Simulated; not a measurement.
Start from `[OH][GeH]([F])[SiH3]` and change one atom or group to get `N[CH2][GeH]([OH])[F]`.

PBE0-D4/def2-TZVP geometries, multiplicity 1. Each molecule was computed in one conformer, which needn't be the lowest.

Scalar relativity is left out up to krypton.

```
                                        property  `[OH][GeH]([F])[SiH3]`
           HOMO–LUMO gap (B3LYP/def2-TZVPP) / eV                    7.84
             LUMO energy (B3LYP/def2-TZVPP) / eV                   -0.51
size of the dipole moment (B3LYP/def2-TZVPP) / D                    1.87
           LUMO energy (ωB97M-V/def2-TZVPP) / eV                    1.45
               HOMO energy (PBE/def2-TZVPP) / eV                   -7.24
               LUMO energy (PBE/def2-TZVPP) / eV                   -1.12
```

**Question.** Give the same properties after the change, and the shifts. (An estimate is asked.)

**Answer.** The calculation gave: 
```json
{"property": "HOMO–LUMO gap (B3LYP/def2-TZVPP) / eV", "`N[CH2][GeH]([OH])[F]`": "7.10", "shift": "-0.74"}
{"property": "LUMO energy (B3LYP/def2-TZVPP) / eV", "`N[CH2][GeH]([OH])[F]`": "0.10", "shift": "0.61"}
{"property": "size of the dipole moment (B3LYP/def2-TZVPP) / D", "`N[CH2][GeH]([OH])[F]`": "2.57", "shift": "0.70"}
{"property": "LUMO energy (ωB97M-V/def2-TZVPP) / eV", "`N[CH2][GeH]([OH])[F]`": "1.97", "shift": "0.52"}
{"property": "HOMO energy (PBE/def2-TZVPP) / eV", "`N[CH2][GeH]([OH])[F]`": "-5.74", "shift": "1.50"}
{"property": "LUMO energy (PBE/def2-TZVPP) / eV", "`N[CH2][GeH]([OH])[F]`": "-0.43", "shift": "0.69"}
```

With PBE0 the HOMO rises by 1.33 eV and the LUMO rises by 0.72 eV, so the gap narrows by about 0.61 eV. PBE moves the HOMO by 1.50 eV and ωB97M-V by 1.04 eV. Dipoles are sizes alone; their direction can turn.

B3LYP here is the variant with VWN-RPA as its local correlation; programs differ in this.

Positive LUMOs are unbound, so they and the gaps depend on the basis.

Wall-clock times of runs on species here (9 to 11 atoms): PBE0-D4/def2-TZVPP single point (2 runs), 2.7 to 3.4 s each; B97M-V/def2-TZVPP single point, 7.5 s; wB97M-V/def2-TZVPP single point (2 runs), 11 to 13 s each; PBE0-D4/def2-TZVP relaxation (2 runs), 30 to 45 s each; PBE0-D4/def2-TZVP vibrational analysis, 94 s. They ran on 4 threads of Arm Neoverse V1. The hosts were shared, and the program was a development build.
